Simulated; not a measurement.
Consider the ligand exchange at the Si–C bond: `C[SiH2][CH2][GaH2]` + `BN[SiH](C)C` → `BN([SiH2]C)[SiH](C)C` + `[CH3][GaH2]`.

Program: an electronic-structure code. Geometries: PBE0-D4/def2-TZVP. ΔE: electronic, gas phase. CCSD(T)/CBS adds triple-zeta CCSD(T) − MP2 to the extrapolated MP2 energy (def2 sets, frozen cores). Functionals use def2-TZVPP. HSE06 is defined as in plane-wave codes. For Ga outer-core shells are correlated without core-valence functions, which leaves a few kJ/mol of doubt a bond. Scalar relativity is left out up to krypton. One conformer a species, not always the lowest.

```
         level  ΔE (kJ/mol)  difference from CCSD(T)/CBS
   LDA (SPW92)        -30.1                          6.8
       BLYP-D4        -38.7                         -1.8
       ωB97X-V        -37.4                         -0.5
       ωB97M-V        -38.2                         -1.3
        revPBE        -20.7                         16.2
          BLYP        -26.3                         10.6
       r2SCAN0        -32.8                          4.1
         HSE06        -27.0                          9.9
MP2/def2-TZVPP        -39.3                         -2.4
  HF/CBS(def2)        -37.8                         -0.9
   CCSD(T)/CBS        -36.9                            0
```

Largest T1 diagnostic among the species: 0.012.

The D4 term adds −10.2 kJ/mol with B3LYP and −6.2 kJ/mol with PBE0; it sums over pairs of atoms, weighted by their polarisabilities, and B3LYP, whose exchange is more repulsive, gets the larger term. From BLYP to BHLYP (50 % exact exchange), in def2-TZVPP and without D4, ΔE moves by −7.7 kJ/mol.

CCSD(T)/CBS has its own doubt, a few kJ/mol and more with outer-core shells, so smaller differences from it don't rank the levels.

B3LYP here is the variant with VWN-RPA as its local correlation; programs differ in this.

Wall times of runs on species here (7 to 21 atoms): BLYP-D4/def2-TZVPP single point (4 runs), 1.2 to 11 s each on 2 to 4 threads, plus one NVIDIA H100 GPU for one of the runs; PBE0-D4/def2-TZVP vibrational analysis (3 runs), 51 s to 3.8 min each on 2 to 4 threads. They ran on various AMD EPYC and Arm Neoverse processors (where recorded). Some hosts and some GPUs were shared, so the times are rough. The program was a development build.
